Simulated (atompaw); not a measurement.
Scattering properties, PAW (atompaw) potential for titanium (Ti)

```json
{"Element": "titanium (Ti)", "Generator": "atompaw 4.2.0.5", "Type": "PAW", "Functional": "LDA (PW92)", "Relativity": "scalar-relativistic", "Frozen core": "[Ne]", "Valence charge": "12", "Reference configuration": "3s2 3p6 3d2 4s2 4p0", "Partial waves": "3s (bound): rc 1.35 bohr; 4s (bound): rc 1.74 bohr; 3p (bound): rc 1.20 bohr; 4p (bound, empty): rc 2.25 bohr; 3d (bound): rc 2.25 bohr; 3d channel at 4.65 Ry: rc 2.25 bohr", "Local potential": "vpsmatchnc scheme with l = 3 at 0 Ry, radius 1.50 bohr", "Core correction": "smooth core density matched at 2.00 bohr", "Augmentation charge": "sinc compensation charge, radius 1.90 bohr; PAW radius 2.25 bohr; waves and projectors: custom polynom vanderbiltortho"}
```

The phase is arctan(r·u′/u) with u = r·R(r), unwrapped; energies in Ry, scanned from -7 to 5 Ry. A pole is an energy at which the radial function vanishes at the test radius. The pseudo phase is shifted by a multiple of π to meet the all-electron one at the reference energy, and phase errors are pseudo minus all-electron; the curves can meet again beyond the range given. Levels narrower than the energy grid can be missing from the lists of poles.

```tsv
channel	radius (bohr)	reference energy (Ry)	poles, all-electron	poles, pseudo	unbroken range about the reference energy with phases within 0.05 rad	phase error 1 Ry above the reference energy (rad)
s	2.27	-0.34	-4.48, 4.14	-4.48, 4.01	the whole range	-0.002
p	2.27	-0.11	-2.68	-2.68, 2.95	below 0.9	-0.049
d	2.27	-0.33	0.16	0.17	the whole range	+0.005
```

Phases in the d channel:

```json
{"E (Ry)": "-7.00", "all-electron": "1.404", "pseudo": "1.404"}
{"E (Ry)": "-6.52", "all-electron": "1.398", "pseudo": "1.398"}
{"E (Ry)": "-6.04", "all-electron": "1.391", "pseudo": "1.391"}
{"E (Ry)": "-5.56", "all-electron": "1.383", "pseudo": "1.384"}
{"E (Ry)": "-5.08", "all-electron": "1.374", "pseudo": "1.375"}
{"E (Ry)": "-4.60", "all-electron": "1.364", "pseudo": "1.365"}
{"E (Ry)": "-4.12", "all-electron": "1.351", "pseudo": "1.353"}
{"E (Ry)": "-3.64", "all-electron": "1.336", "pseudo": "1.338"}
{"E (Ry)": "-3.16", "all-electron": "1.318", "pseudo": "1.319"}
{"E (Ry)": "-2.68", "all-electron": "1.293", "pseudo": "1.295"}
{"E (Ry)": "-2.20", "all-electron": "1.259", "pseudo": "1.261"}
{"E (Ry)": "-1.72", "all-electron": "1.204", "pseudo": "1.207"}
{"E (Ry)": "-1.24", "all-electron": "1.097", "pseudo": "1.101"}
{"E (Ry)": "-0.76", "all-electron": "0.746", "pseudo": "0.750"}
{"E (Ry)": "-0.28", "all-electron": "-1.025", "pseudo": "-1.025"}
{"E (Ry)": "0.20", "all-electron": "-1.589", "pseudo": "-1.587"}
{"E (Ry)": "0.68", "all-electron": "-1.752", "pseudo": "-1.747"}
{"E (Ry)": "1.16", "all-electron": "-1.869", "pseudo": "-1.862"}
{"E (Ry)": "1.64", "all-electron": "-2.011", "pseudo": "-1.999"}
{"E (Ry)": "2.12", "all-electron": "-2.258", "pseudo": "-2.236"}
{"E (Ry)": "2.60", "all-electron": "-2.812", "pseudo": "-2.772"}
{"E (Ry)": "3.08", "all-electron": "-3.689", "pseudo": "-3.663"}
{"E (Ry)": "3.56", "all-electron": "-4.188", "pseudo": "-4.182"}
{"E (Ry)": "4.04", "all-electron": "-4.404", "pseudo": "-4.403"}
{"E (Ry)": "4.52", "all-electron": "-4.519", "pseudo": "-4.519"}
{"E (Ry)": "5.00", "all-electron": "-4.590", "pseudo": "-4.590"}
```

Timing: the atompaw run behind this took 4.1 s of wall time on one thread (processor not recorded).
